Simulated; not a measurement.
PBE against PBE0 for [Hf(OH)3]+ (SMILES [OH][Hf+]([OH])[OH]), multiplicity 1. Each level is taken at its own relaxed geometries (where no basis is named, def2-TZVP with def2 ECPs; DFT functionals carry a dispersion term only where D3 is named).

The structure compared is the lowest at PBE0 among those that both levels reach and that pass the checks made (modes over 15 cm⁻¹, clear bonding, no singlet with degenerate open orbitals and, where defined, T1 under 0.022 for singlets or 0.03 for open shells and <S²> within 0.1 of the pure value). Its geometry at PBE0:

```xyz
7

Hf     0.2389     0.5080     0.3368
O      1.6820    -0.2429    -0.5854
H      2.2757    -0.7639    -1.1280
O     -0.4880    -0.6687     1.5953
H     -0.9071    -1.3879     2.0699
O     -1.0581     1.2010    -0.8184
H     -1.7435     1.3545    -1.4703
```
Charge +1, spin multiplicity 1.

```
quantity                                 PBE   PBE0  PBE − PBE0
-------------------------------------  -----  -----  ----------
mean O–H bond (Å)                      0.969  0.958      +0.011
mean O–Hf bond (Å)                     1.882  1.870      +0.012
highest mode (cm⁻¹)                     3789   3936        -147
harmonic zero-point energy (kcal/mol)  23.42  24.44       -1.02
```

The ab initio and DFT runs are restricted. Only some starts were tried; other isomers or loose complexes may lie lower. Modes are matched by rank, not by symmetry. 

PBE0 is itself an approximate functional, so these are differences between two approximations. Differences are taken before rounding.
Like structures have the same bonds, angles within 12° and torsions within 30°; open shells and d-metal species must also agree within 0.045 Å and 12 % in the top mode, and such a diatomic may not be both longer by over 0.015 Å and stiffer by over 3 % at one level, to screen out the grossest mismatches of electronic state.
Spin–orbit coupling is left out, which matters for heavy atoms.
Bonds are judged by distance (1.2 times the sum of covalent radii, 1.32 for bridging hydrogen, 1.5 where pieces are held stiffly; atoms across a flat four-ring of two O, N, S or halogen bridges, and doubly bridged s-block atoms, are not joined).
